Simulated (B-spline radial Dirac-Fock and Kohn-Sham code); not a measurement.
**Fm⁴³⁺: scattering cross sections and density moments**

System: fermium as Fm⁴³⁺, configuration [Kr] 4d10 4f11.

The run's input, task.json:

```json
{"items": [{
  "Z": 100,
  "q": 43,
  "cfg": [[1, 0, 2], [2, 0, 2], [2, 1, 6], [3, 0, 2], [3, 1, 6], [3, 2, 10], [4, 0, 2], [4, 1, 6], [4, 2, 10], [4, 3, 11]],
  "A": 257,
  "rrms": 5.8852,
  "do": ["scatter"],
  "s": [0.0, 0.05, 0.06, 0.07, 0.09, 0.11, 0.13, 0.15, 0.19, 0.22, 0.27, 0.33, 0.39, 0.48, 0.57, 0.69, 0.84, 1.01, 1.22, 1.47, 1.77, 2.14, 2.58],
  "pz": [0, 0.1, 0.2, 0.3, 0.4, 0.5, 0.6, 0.8, 1.0, 1.2, 1.4, 1.6, 1.8, 2.0, 2.5, 3.0, 4.0, 5.0, 7.0, 10.0, 15.0, 20.0, 30.0, 40.0, 60.0, 100.0],
  "hv_scatter": [1000, 2000, 8047.8, 10000, 30000, 200000, 500000, 1000000]
}]}
```

Launch: `python xray_run.py task.json out`

Model: configuration-average Dirac-Fock orbitals. Program: a radial atomic solver.

```
Sum of ⟨r⟩                          : 11.13 bohr
Sum of ⟨r²⟩                         : 3.166 bohr²
Sum of ⟨1/r⟩                        : 857.18 per bohr
Langevin diamagnetic susceptibility : -2.51 × 10⁻⁶ cm³/mol
Lamb shielding (α²/3)Σ⟨1/r⟩         : 15220 ppm
```

Coherent scattering is the Thomson cross section weighted by f₀², without anomalous dispersion; incoherent scattering is Klein-Nishina weighted by S. The Lamb formula is the non-relativistic shielding expression. Electron correlation is left out. A dash stands where the photon energy is too low for the impulse approximation behind that column.

```
hν (keV)  coherent (b)  incoherent (b)  incoherent per electron (b)
       1          2156               –                            –
       2          2139               –                            –
  8.0478          1838               –                            –
      10          1696               –                            –
      30         635.0           11.26                        0.197
     200         34.51           19.73                        0.346
     500         6.596           15.60                        0.274
    1000         1.774           11.76                        0.206
```

Incoherent scattering overtakes coherent scattering between 200 and 500 keV.

Values without a named source are computed, but for edge energies of neutral atoms, which are taken from tables.
